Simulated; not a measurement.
Results of a calculation; reference values are marked as such.
All-electron atom: Ca3+ in [Ne] 3s2 3p5. Code: a radial shooting solver on a logarithmic mesh with Libxc functionals. Model: non-relativistic Kohn-Sham, PW91, spin-unpolarised, spherical densities, point nucleus.

Unscreened Slater integrals over Kohn-Sham orbitals (eV). Empty in this configuration: 3d.

integral    value
F0(3p,3p)  20.349
F2(3p,3p)  10.299
F0(3p,3s)  20.989
G1(3p,3s)  14.015
F0(3p,2p)  27.577
F2(3p,2p)  5.2798
G0(3p,2p)  2.0983
G2(3p,2p)  2.1567
F0(3p,2s)  27.114
G1(3p,2s)  1.6082
F0(3p,3d)  18.559
F2(3p,3d)  8.9738
G1(3p,3d)  11.213
G3(3p,3d)  6.8123
F0(3s,3s)  21.700
F0(3s,2p)  28.791
G1(3s,2p)  2.3318
F0(3s,2s)  28.421
G0(3s,2s)  1.8655
F0(3s,3d)  19.086
G2(3s,3d)  8.5536
F0(2p,2p)  75.876
F2(2p,2p)  35.489
F0(2p,2s)  70.645
G1(2p,2s)  41.302
F0(2p,3d)  23.519
F2(2p,3d)  3.9583
G1(2p,3d)  2.6722
G3(2p,3d)  1.5092
F0(2s,2s)  67.213
F0(2s,3d)  23.456
G2(2s,3d)  2.3568
F0(3d,3d)  17.171
F2(3d,3d)  8.2018
F4(3d,3d)  5.1575

Derived for the open shells (J is the average intra-shell exchange parameter used in DFT+U). 3p: J = F2/5 = 2.060 eV.

The run behind this took 0.09 s (wall time) on one thread of Arm Neoverse N1. The host was shared with other jobs.
